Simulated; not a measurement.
The numbers below are computed, except where a source is named.
Th85+, 5 electrons, occupied as [He] 2s2 2p1. Code: a radial shooting solver on a logarithmic mesh with Libxc functionals. Model: scalar-relativistic Kohn-Sham, LB94 model potential, spin-polarised, spherical densities, finite nucleus; open shells are filled with parallel spins first (spin-orbit coupling, left out, can overturn this in heavy ions); Fermi nuclear charge, rms radius 5.7848 fm.

Radial electron density D(r) = 4 pi r^2 rho(r):

r (bohr),D(r) (e/bohr),spin D(r)
0.00117,23.55,0.00294
0.001287,26.65,0.00388
0.001417,30.09,0.00515
0.001547,33.56,0.00669
0.001703,37.70,0.00893
0.00186,41.84,0.0117
0.002048,46.73,0.0156
0.002254,52.01,0.0210
0.002461,57.17,0.0275
0.002709,63.12,0.0370
0.002982,69.37,0.0497
0.003256,75.29,0.0652
0.003585,81.89,0.0877
0.003946,88.51,0.118
0.004309,94.48,0.154
0.004743,100.7,0.206
0.005221,106.5,0.275
0.005701,111.2,0.358
0.006275,115.4,0.475
0.006908,118.5,0.627
0.007543,120.2,0.807
0.008303,120.5,1.06
0.00914,119.1,1.38
0.009981,116.3,1.75
0.01099,111.5,2.24
0.012,105.8,2.81
0.01321,98.12,3.55
0.01454,89.50,4.44
0.01587,81.18,5.41
0.01747,72.20,6.62
0.01923,63.95,8.00
0.021,57.54,9.38
0.02312,52.29,11.0
0.02545,49.14,12.6
0.02779,48.14,14.1
0.03059,48.86,15.6
0.03367,50.92,16.8
0.03677,53.31,17.6
0.04047,55.60,18.0
0.04455,56.68,17.8
0.04865,56.00,17.0
0.05355,53.08,15.7
0.05895,47.92,13.8
0.06437,41.61,11.8
0.07085,33.69,9.43
0.07737,26.23,7.31
0.08517,18.67,5.21
0.09375,12.32,3.47
0.1024,7.826,2.24
0.1127,4.378,1.28
0.124,2.221,0.666
0.1355,1.086,0.336
0.1491,0.4451,0.143
0.1641,0.1607,0.0540
0.1792,0.05595,0.0197
0.1973,0.01531,0.00568

D(r) has 2 maxima, at r = 0.00804, 0.0449 bohr, and minima at 0.0280 bohr, inside which lie 2.15 electrons.

The calculation behind this took 0.07 s on one thread (processor not recorded).
